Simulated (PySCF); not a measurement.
# Frontier orbitals and the lowest excitations

Species: C₂H₈OS₂Si.
Cartesian coordinates in Å at the GFN2-xTB level; atoms count from 1:
```
atom  x, y, z in Å
C1     2.145    0.496    0.458
S2     1.008    1.244   -0.746
Si3   -0.611   -0.177   -0.578
C4    -1.389   -0.206    1.148
O5    -0.050   -1.681   -0.817
S6    -2.029    0.316   -2.127
H7     3.099    0.998    0.343
H8     1.761    0.649    1.462
H9     2.250   -0.563    0.248
H10   -2.270   -0.840    1.150
H11   -0.694   -0.603    1.881
H12   -1.690    0.787    1.469
H13    0.173   -2.014   -1.684
H14   -1.703    1.593   -2.229
```

Computed with PySCF, TDDFT CAM-B3LYP/def2-SVPD, vertical, gas phase, core orbitals frozen in the response.

Frontier orbitals with the atoms that hold most of them (Löwdin shares over 4%, at most four atoms; ? is withheld):

| orbital | ε (eV) | atoms |
| --- | --- | --- |
| LUMO+2 | 1.32 | S6 34%, S2 25%, Si3 10%, O5 7% |
| LUMO+1 | 0.95 | S2 38%, S6 24%, C1 9%, H14 7% |
| LUMO | 0.71 | ? |
| HOMO | ? | S2 69%, C1 10%, S6 6%, Si3 6% |
| HOMO-1 | -8.85 | ? |
| HOMO-2 | -9.70 | S2 45%, S6 13%, Si3 12%, O5 11% |
| HOMO-3 | -10.33 | S6 47%, Si3 14%, C4 10%, S2 8% |

Q: Give the leading atoms of the LUMO.

A: S6 (bonded to Si and H) 21%; O5 (bonded to Si and H) 17%; Si3 (bonded to C, O and 2 S) 16%; S2 (bonded to C and Si) 10%. By element: sulfur 31%, oxygen 17%, silicon 16%.

Q: Which atoms hold the HOMO-1, and with what shares?

A: S6 (bonded to Si and H) 65%; Si3 (bonded to C, O and 2 S) 9%; S2 (bonded to C and Si) 8%; C4 (bonded to Si and 3 H) 6%. By element: sulfur 73%, silicon 9%, carbon 6% or more.

Q: What is the HOMO energy, and the HOMO–LUMO gap?

A: ε(HOMO) = -8.22 eV; the gap is 8.93 eV (0.3282 hartree).

Q: The HOMO–LUMO gap is 8.93 eV. Where does the response calculation put the lowest singlet, and from which orbitals?

A: S1 is at 5.72 eV (f = 0.0028), 3.21 eV below the gap, made of HOMO→LUMO+1 (70%). Its leading pair isn't HOMO and LUMO; the energies of that pair differ by 9.17 eV. Without the coupling terms of the response equations the lowest excitation would equal the gap.

Next come S2 at 6.06 eV (f 0.0013), HOMO-1→LUMO (21%), HOMO→LUMO (20%), HOMO-1→LUMO+2 (17%); S3 at 6.29 eV (f 0.014), HOMO→LUMO (44%), HOMO→LUMO+2 (25%); S4 at 6.52 eV (f 0.018), HOMO→LUMO+2 (27%), HOMO-1→LUMO (19%), HOMO→LUMO (17%); S5 at 6.71 eV (f 0.083), HOMO-1→LUMO+1 (30%), HOMO-1→LUMO+2 (27%), HOMO-1→LUMO+3 (10%).

Löwdin shares depend on the basis, the more so with diffuse functions.

The run took 79 s (grids of density and orbitals included) on one thread, Arm Neoverse N1 (aarch64), shared host with 64 logical CPUs at a one-minute load of 58, and the process peaked at 0.93 GiB of memory.

One conformer stands for the species.
